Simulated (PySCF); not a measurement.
Intended: HO$_{3}$W (SMILES [O]=[W+](=[O])[OH]), charge +1, singlet, geometry from GFN2-xTB (such geometries of metal compounds can be far from the true shape) (the multiplicity is a formal guess) (core potentials on W), PySCF with SVWN5/def2-SVP.

The PySCF input:
```python
from pyscf import gto, scf, dft

mol = gto.Mole()
mol.atom = '''
W     0.07411234    0.07037078    0.09921266
O     1.38118594   -0.66393660   -0.77806048
O    -0,75217379   -1.07680724    1.10841566
O    -1.09851550    0.92101233   -1.04070746
H    -1.72828650    1.35041410   -1.65891867
'''
mol.basis = 'def2-svp'
mol.ecp = {'W': 'def2-svp'}
mol.charge = 1
mol.spin = 0
mol.verbose = 4
mol.build()

mf = dft.RKS(mol)
mf.xc = 'lda,vwn'
mf.kernel()
mf.analyze()
```

Output, abridged:

```
  HOMO = -0.380774708983349  LUMO = -0.354603677246839  gap/eV = 0.71215
cycle= 50 E= -290.826092394645  delta_E= -2.58  |g|= 0.381  |ddm|= 3.08
SCF not converged.
SCF energy = -290.826092394645
**** SCF Summaries ****
Total Energy =                        -290.826092394644832
Nuclear Repulsion Energy =              85.782453164460435
One-electron Energy =                 -584.156488719095137
Two-electron Energy =                  207.547943159989870
Two-electron Coulomb Energy =          238.684400437473556
DFT Exchange-Correlation Energy =      -31.136457277483682
HOMO-LUMO gap [eV] =                     0.712150047123835
**** MO energy ****
MO #1   energy= -18.8418739269628  occ= 2
MO #2   energy= -18.8366573232327  occ= 2
MO #3   energy= -18.8365753476713  occ= 2
MO #4   energy= -3.08760407267342  occ= 2
MO #5   energy= -1.80901545514761  occ= 2
MO #6   energy= -1.78259745522828  occ= 2
MO #7   energy= -1.75677684183113  occ= 2
MO #8   energy= -1.08758235941901  occ= 2
MO #9   energy= -1.01291589239215  occ= 2
MO #10  energy= -0.887688766355232 occ= 2
MO #11  energy= -0.705572532974749 occ= 2
MO #12  energy= -0.564944235077721 occ= 2
MO #13  energy= -0.54138002714918  occ= 2
MO #14  energy= -0.539693094956836 occ= 2
MO #15  energy= -0.522003014170813 occ= 2
MO #16  energy= -0.493715752260233 occ= 2
MO #17  energy= -0.384197834125007 occ= 2
MO #18  energy= -0.384197739102182 occ= 2
MO #19  energy= -0.380774708983349 occ= 2
MO #20  energy= -0.354603677246839 occ= 0
MO #21  energy= -0.348482252701037 occ= 0
MO #22  energy= -0.344638018628093 occ= 0
MO #23  energy= -0.313545733276008 occ= 0
MO #24  energy= -0.274739832220405 occ= 0
MO #25  energy= -0.229277024843942 occ= 0
MO #26  energy= -0.153497863608394 occ= 0
MO #27  energy= -0.146479148092139 occ= 0

WARN: System has nonzero charge 1; the dipole moment is origin-dependent.
Location of origin: [0. 0. 0.]

Dipole moment(X, Y, Z, Debye): -2.37074,  1.77673, -0.67331
```

Task: Diagnose this run.

Result: A coordinate of atom 3 has a decimal comma. The run doesn't converge: `SCF not converged.`. Mend: use a decimal point.
```diff
 mol.atom = '''
-W     0.07411234    0.07037078    0.09921266
-O     1.38118594   -0.66393660   -0.77806048
-O    -0,75217379   -1.07680724    1.10841566
-O    -1.09851550    0.92101233   -1.04070746
-H    -1.72828650    1.35041410   -1.65891867
+    W     0.074112    0.070371    0.099213
+    O     1.381186   -0.663937   -0.778060
+    O    -0.752174   -1.076807    1.108416
+    O    -1.098515    0.921012   -1.040707
+    H    -1.728287    1.350414   -1.658919
 '''
```
The mended run converges to -291.27553 Eh.
